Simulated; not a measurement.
Problem. Coherent X-ray form factor from a spherical all-electron density. All-electron calculation, scalar-relativistic Kohn-Sham, PBE, spin-unpolarised, spherical densities, finite nucleus; Fermi nuclear charge, rms radius of each element as measured or else 0.836 A^(1/3) + 0.57 fm. Program: a radial shooting solver on a logarithmic mesh with Libxc functionals.

sin(theta)/lambda (1/angstrom)  f0 (electrons)
0.05                                    87.055
0.1                                     84.428
0.15                                    80.645
0.2                                     76.319
0.25                                    71.952
0.3                                     67.839
0.4                                     60.709
0.5                                     54.795
0.6                                     49.687
0.8                                     41.277
1                                       34.874
1.25                                    28.711
1.5                                     23.831
2                                       17.319

The species is in the configuration that NIST lists as its ground one. Which atom or ion scatters so?

Solution. The protactinium ion Pa3+, [Rn] 5f2. Extrapolating in s^2 from the first two rows gives f0(0) = 87.9, near the electron count 88; among species with that count, the fall with angle is slower the higher Z, and the table is that of Z = 91; from so few rows the species is fixed only to a neighbour or two.

Time and hardware: the run behind this needed 0.28 s (wall time) on one thread (processor not recorded).
